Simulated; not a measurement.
Reactions of C$_{2}$H$_{4}$FNSe (`FC=NC[SeH]`).

Isolated molecules relaxed with PBE0-D4/def2-TZVP; ΔE leaves out vibrations. CBS: MP2 limit from def2 TZ/QZ plus the TZ coupled-cluster correction, frozen cores. This one scheme is used for every species. Double bonds are as drawn, so ΔE can hold a change between cis and trans. For Se outer-core shells are correlated without core-valence functions, which leaves a few kJ/mol of doubt a bond. Scalar relativity is left out up to krypton. One conformer a species, not always the lowest.

Order these by ΔE at CCSD(T)/CBS, lowest first. (An estimate is asked.)
A. `F/C=N\C[SeH]` + `FC1O[SiH2]1` → `FC1([SeH])O[SiH2]1` + `C/N=C\F`
B. `F/C=N\C[SeH]` + H₂O → `OC/N=C\F` + H₂Se
C. `F/C=N\C[SeH]` + `OCO` → `OC[SeH]` + `OC/N=C\F`
D. `F/C=N\C[SeH]` + `B[SiH2][SiH3]` → `[SiH3][SiH2]B[SeH]` + `C/N=C\F`

D (-1.60 eV), A (-0.05 eV), C (+0.21 eV), B (+0.32 eV).

Largest T1 diagnostic: 0.015, for `FC1O[SiH2]1`.

Wall-clock times of runs on species here: PBE0-D4/def2-TZVP vibrational analysis (9 runs), 0.8 s to 3.3 min each. They ran on 2 to 4 threads of various AMD EPYC, Arm Neoverse and Intel Xeon processors (where recorded). Some shared hosts; development build.
